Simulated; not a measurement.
Relaxation of W(O)2F2 (intended: bonds W1–O2, W1–O3, W1–F4, W1–F5; positions of O3 and F5 exchanged). Method: PBE0/def2-TZVP with def2 ECPs, unrestricted.

Input:
```yaml
crystal:
  periodic: [false, false, false]
  atoms:
    - { symbol: W, position_ang: [0.0937, -0.0213, 0.0312] }
    - { symbol: O, position_ang: [1.351, -0.3937, -1.0257] }
    - { symbol: O, position_ang: [-1.3303, -1.1429, -0.2506] }
    - { symbol: F, position_ang: [-0.6538, 1.5947, -0.4101] }
    - { symbol: F, position_ang: [0.5393, -0.0368, 1.6552] }
basis:
  gaussian: { orbitals: def2-TZVP }
hamiltonian:
  xc: pbe0
magnetization:
  spin_polarized: true
  initial_magnetization: 2
relax:
  f_tol: 0.004
  max_steps: 150
  escape_saddle: false
```

Output:

```
[...]
integrals: 0.07 GiB planned
1014 factors; their error is unknown
mean field: 0.90 GiB planned
mean field evaluation 1: about -11339.4126 eV, gradient 5.5e1 eV
mean field evaluation 2: about -11265.9271 eV, gradient 1.5e2 eV
mean field evaluation 4: about -11347.8904 eV, gradient 1.7e1 eV
mean field evaluation 8: about -11348.9138 eV, gradient 3.5e-1 eV
mean field evaluation 16: about -11348.9837 eV, gradient 4.2e-2 eV
mean field evaluation 32: about -11348.9840 eV, gradient 2.0e-4 eV
mean field evaluation 64: about -11348.9756 eV, gradient 1.1e0 eV
mean field -11348.98404880 eV, -417.0674711758 hartree, gradient 7.6e-7 eV, S^2 2.009304; 6 other end points of the search recorded, 0 dependent functions left out
the calculation of the forces begins
reference -11348.98408043 eV, -417.0674723383 hartree; 25, 23 occupied and 139, 141 virtual orbitals, 1014 factors
relax step   1: F+E_penalty+E_count = -11348.98404880 eV  Δ(F+E_penalty+E_count) = +0.000e0 eV  max|allowed force component| = 8.429e0 eV/Å  Δτ_max = 0.0000 Å  (191 SCF iters, accepted)
these checks for a lower state are left out or cut short: starts, cluster_reference, orbital_swaps, neighbouring_geometries, increment
integrals: 0.07 GiB planned
1014 factors; their error is unknown
mean field: 0.89 GiB planned
mean field -11349.93310480 eV, -417.1023483405 hartree, gradient 1.0e-5 eV, S^2 2.006830; 0 other end points of the search recorded, 0 dependent functions left out
the calculation of the forces begins
reference -11349.93313544 eV, -417.1023494664 hartree; 25, 23 occupied and 139, 141 virtual orbitals, 1014 factors
relax step   2: F+E_penalty+E_count = -11349.93310480 eV  Δ(F+E_penalty+E_count) = -9.491e-1 eV  max|allowed force component| = 1.621e0 eV/Å  Δτ_max = 0.1671 Å  (84 SCF iters, accepted)
these checks for a lower state are left out or cut short: starts, cluster_reference, orbital_swaps, neighbouring_geometries, increment
integrals: 0.07 GiB planned
1014 factors; their error is unknown
mean field: 0.89 GiB planned
mean field -11350.08008766 eV, -417.1077498608 hartree, gradient 1.7e-5 eV, S^2 2.007852; 0 other end points of the search recorded, 0 dependent functions left out
the calculation of the forces begins
reference -11350.08011807 eV, -417.1077509783 hartree; 25, 23 occupied and 139, 141 virtual orbitals, 1014 factors
relax step   3: F+E_penalty+E_count = -11350.08008766 eV  Δ(F+E_penalty+E_count) = -1.470e-1 eV  max|allowed force component| = 8.659e-1 eV/Å  Δτ_max = 0.1821 Å  (80 SCF iters, accepted)
these checks for a lower state are left out or cut short: starts, cluster_reference, orbital_swaps, neighbouring_geometries, increment
integrals: 0.07 GiB planned
1014 factors; their error is unknown
mean field: 0.89 GiB planned
mean field evaluation 96: about -11350.1360 eV, gradient 1.3e-1 eV
mean field -11350.13605863 eV, -417.1098067563 hartree, gradient 6.3e-6 eV, S^2 2.007820; 0 other end points of the search recorded, 0 dependent functions left out
the calculation of the forces begins
reference -11350.13608978 eV, -417.1098079008 hartree; 25, 23 occupied and 139, 141 virtual orbitals, 1014 factors
relax step   4: F+E_penalty+E_count = -11350.13605863 eV  Δ(F+E_penalty+E_count) = -5.597e-2 eV  max|allowed force component| = 4.133e-1 eV/Å  Δτ_max = 0.0546 Å  (72 SCF iters, accepted)
these checks for a lower state are left out or cut short: starts, cluster_reference, orbital_swaps, neighbouring_geometries, increment
integrals: 0.07 GiB planned
1014 factors; their error is unknown
mean field: 0.89 GiB planned
mean field -11350.14888220 eV, -417.1102780135 hartree, gradient 1.6e-5 eV, S^2 2.007540; 0 other end points of the search recorded, 0 dependent functions left out
the calculation of the forces begins
reference -11350.14891404 eV, -417.1102791838 hartree; 25, 23 occupied and 139, 141 virtual orbitals, 1014 factors
relax step   5: F+E_penalty+E_count = -11350.14888220 eV  Δ(F+E_penalty+E_count) = -1.282e-2 eV  max|allowed force component| = 1.624e-1 eV/Å  Δτ_max = 0.0301 Å  (65 SCF iters, accepted)
these checks for a lower state are left out or cut short: starts, cluster_reference, orbital_swaps, neighbouring_geometries, increment
integrals: 0.07 GiB planned
1014 factors; their error is unknown
mean field: 0.89 GiB planned
mean field -11350.15000460 eV, -417.1103192609 hartree, gradient 1.0e-5 eV, S^2 2.007651; 0 other end points of the search recorded, 0 dependent functions left out
the calculation of the forces begins
reference -11350.15003640 eV, -417.1103204297 hartree; 25, 23 occupied and 139, 141 virtual orbitals, 1014 factors
relax step   6: F+E_penalty+E_count = -11350.15000460 eV  Δ(F+E_penalty+E_count) = -1.122e-3 eV  max|allowed force component| = 5.779e-2 eV/Å  Δτ_max = 0.0164 Å  (68 SCF iters, accepted)
these checks for a lower state are left out or cut short: starts, cluster_reference, orbital_swaps, neighbouring_geometries, increment
integrals: 0.07 GiB planned
1014 factors; their error is unknown
mean field: 0.89 GiB planned
mean field evaluation 128: about -11350.1504 eV, gradient 1.3e-1 eV
mean field -11350.15048322 eV, -417.1103368502 hartree, gradient 9.0e-6 eV, S^2 2.007607; 0 other end points of the search recorded, 0 dependent functions left out
the calculation of the forces begins
reference -11350.15051504 eV, -417.1103380192 hartree; 25, 23 occupied and 139, 141 virtual orbitals, 1014 factors
relax step   7: F+E_penalty+E_count = -11350.15048322 eV  Δ(F+E_penalty+E_count) = -4.786e-4 eV  max|allowed force component| = 1.643e-2 eV/Å  Δτ_max = 0.0084 Å  (69 SCF iters, accepted)
these checks for a lower state are left out or cut short: starts, cluster_reference, orbital_swaps, neighbouring_geometries, increment
integrals: 0.07 GiB planned
1014 factors; their error is unknown
mean field: 0.89 GiB planned
mean field -11350.15087819 eV, -417.1103513648 hartree, gradient 3.8e-6 eV, S^2 2.007522; 0 other end points of the search recorded, 0 dependent functions left out
the calculation of the forces begins
reference -11350.15091000 eV, -417.1103525339 hartree; 25, 23 occupied and 139, 141 virtual orbitals, 1014 factors
relax step   8: F+E_penalty+E_count = -11350.15087819 eV  Δ(F+E_penalty+E_count) = -3.950e-4 eV  max|allowed force component| = 2.887e-2 eV/Å  Δτ_max = 0.0162 Å  (70 SCF iters, accepted)
these checks for a lower state are left out or cut short: starts, cluster_reference, orbital_swaps, neighbouring_geometries, increment
integrals: 0.07 GiB planned
1014 factors; their error is unknown
mean field: 0.89 GiB planned
mean field -11350.15087624 eV, -417.1103512932 hartree, gradient 2.5e-5 eV, S^2 2.007495; 0 other end points of the search recorded, 0 dependent functions left out
the calculation of the forces begins
reference -11350.15090804 eV, -417.1103524619 hartree; 25, 23 occupied and 139, 141 virtual orbitals, 1014 factors
relax step   9: F+E_penalty+E_count = -11350.15087624 eV  Δ(F+E_penalty+E_count) = +1.948e-6 eV  max|allowed force component| = 6.688e-2 eV/Å  Δτ_max = 0.0070 Å  (67 SCF iters, rejected (line search))
these checks for a lower state are left out or cut short: starts, cluster_reference, orbital_swaps, neighbouring_geometries, increment
integrals: 0.07 GiB planned
1014 factors; their error is unknown
mean field: 0.89 GiB planned
mean field evaluation 160: about -11350.1043 eV, gradient 1.7e-3 eV
mean field -11350.15092693 eV, -417.1103531559 hartree, gradient 4.2e-6 eV, S^2 2.007509; 0 other end points of the search recorded, 0 dependent functions left out
the calculation of the forces begins
reference -11350.15095874 eV, -417.1103543251 hartree; 25, 23 occupied and 139, 141 virtual orbitals, 1014 factors
relax step  10: F+E_penalty+E_count = -11350.15092693 eV  Δ(F+E_penalty+E_count) = -4.874e-5 eV  max|allowed force component| = 3.405e-3 eV/Å  Δτ_max = 0.0034 Å  (71 SCF iters, accepted)
integrals: 0.07 GiB planned
1014 factors; their error is unknown
mean field: 0.89 GiB planned
mean field evaluation 192: about -11350.1509 eV, gradient 8.1e-3 eV
mean field -11350.15092693 eV, -417.1103531559 hartree, gradient 4.2e-6 eV, S^2 2.007509; 5 other end points of the search recorded, 0 dependent functions left out
the calculation of the forces begins
reference -11350.15095874 eV, -417.1103543251 hartree; 25, 23 occupied and 139, 141 virtual orbitals, 1014 factors
Total energy: -11350.15095874 eV, -417.1103543251 hartree
Atom 0 at     0.210094     0.010428     0.081578 Å, force    -0.001910     0.001134    -0.002223 eV/Å
Atom 1 at     1.391889    -0.460789    -1.019768 Å, force     0.000308    -0.001636    -0.000003 eV/Å
Atom 2 at    -1.416973    -0.882864    -0.430115 Å, force     0.001179     0.000489    -0.000981 eV/Å
Atom 3 at    -0.906352     1.406955    -0.490356 Å, force     0.000901    -0.001734     0.003405 eV/Å
Atom 4 at     0.721241    -0.073730     1.858661 Å, force    -0.000479     0.001747    -0.000198 eV/Å
Dipole moment:     0.154155     0.057768     0.300481 e Å
```

Vibrations at the relaxed geometry, end of the output:

```
1014 factors; their error is unknown
mean field: 0.89 GiB planned
mean field evaluation 256: about -11350.1509 eV, gradient 2.1e-6 eV
mean field -11350.15085313 eV, -417.1103504441 hartree, gradient 2.1e-6 eV, S^2 2.007502; 0 other end points of the search recorded, 0 dependent functions left out
the calculation of the forces begins
reference -11350.15088502 eV, -417.1103516157 hartree; 25, 23 occupied and 139, 141 virtual orbitals, 1014 factors
Total energy: -11350.15097419 eV, -417.1103548929 hartree
Atom 0 at     0.210094     0.010428     0.081578 Å, force    -0.001922     0.001266    -0.002311 eV/Å
Atom 1 at     1.391890    -0.460789    -1.019768 Å, force     0.000263    -0.001676     0.000009 eV/Å
Atom 2 at    -1.416973    -0.882864    -0.430115 Å, force     0.001192     0.000466    -0.001015 eV/Å
Atom 3 at    -0.906352     1.406955    -0.490356 Å, force     0.000903    -0.001771     0.003408 eV/Å
Atom 4 at     0.721241    -0.073730     1.858661 Å, force    -0.000436     0.001714    -0.000091 eV/Å
Dipole moment:     0.154155     0.057768     0.300481 e Å
Vibrations: 91.08 163.97 185.38 244.02 278.71 650.11 696.76 708.31 1068.69 cm⁻¹, zero-point energy 0.253364 eV
```

Outcome: the intended bonds are there; minimum. Spin–orbit coupling is left out, which matters for heavy atoms. The multiplicity was held at 3; other spin states were not compared, and one may lie lower. Another start of this set ends 9.72 kJ/mol lower at this level (same bonds; that end against this one: O–W 1.73/1.83 against 1.68/1.93 Å; sorted bond angles differing by up to 23°, perhaps another electronic state; C1). <S²> = 2.01. Bonds are judged by distance (1.2 times the sum of covalent radii, 1.32 for bridging hydrogen, 1.5 where pieces are held stiffly; atoms across a flat four-ring of two O, N, S or halogen bridges, and doubly bridged s-block atoms, are not joined).
